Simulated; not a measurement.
`BC(C)C=O`. The species carries charge 0 and has multiplicity 1.

Z-matrix (Å, degrees):
```
C
C 1 1.536
B 1 1.945 2 51.6
H 1 1.132 2 112.0 3 2.2
H 1 1.086 2 112.4 3 -115.1
H 1 1.089 2 109.8 3 116.8
C 2 1.478 1 114.3 3 -114.4
H 2 1.087 1 114.3 3 113.0
H 3 1.194 1 109.3 2 -112.1
H 3 1.193 1 109.2 2 112.4
O 7 1.204 2 125.2 1 14.5
H 7 1.110 2 114.4 1 -166.9
```

Problem. List the harmonic frequencies (cm⁻¹, unscaled) at PBE0-D4/def2-TZVP. (An estimate is asked.)

Solution. The calculation gave: 148, 254, 287, 302, 339, 684, 739, 772, 831, 861, 958, 1017, 1038, 1073, 1107, 1153, 1206, 1347, 1397, 1408, 1431, 1515, 1818, 2593, 2690, 2751, 2916, 3111, 3155, 3206.

Problem. Is this a minimum?

Solution. Yes, all 30 modes are real.

Problem. Give the ideal-gas thermochemistry at 298.15 K and 1 bar (rigid rotor, harmonic oscillator; point group C1, symmetry number 1).

Solution. Zero-point energy 251.8 kJ/mol; H(298) − E = 269.7 kJ/mol; entropy 310.6 J/(mol·K), of which translation 161.8, rotation 105.8, vibration 43.0; G(298) − E = 177.1 kJ/mol.

Problem. And at 400, 500, 600, 800 and 1000 K?

Solution. 
| T (K) | H − E (kJ/mol) | S (J/mol/K) | G − E (kJ/mol) |
| --- | --- | --- | --- |
| 400 | 280.7 | 342.1 | 143.9 |
| 500 | 293.9 | 371.5 | 108.2 |
| 600 | 309.1 | 399.1 | 69.6 |
| 800 | 344.3 | 449.6 | -15.3 |
| 1000 | 384.4 | 494.2 | -109.8 |

Problem. Rotational constants (cm⁻¹)?

Solution. 0.3216, 0.1318, 0.1186.

Wall times of runs on this molecule (12 atoms): PBE0-D4/def2-TZVP relaxation, 34 s; PBE0-D4/def2-TZVP vibrational analysis, 2.3 min. They ran on 4 threads of Arm Neoverse V1. The hosts were shared, so the times are rough. The program was a development build.
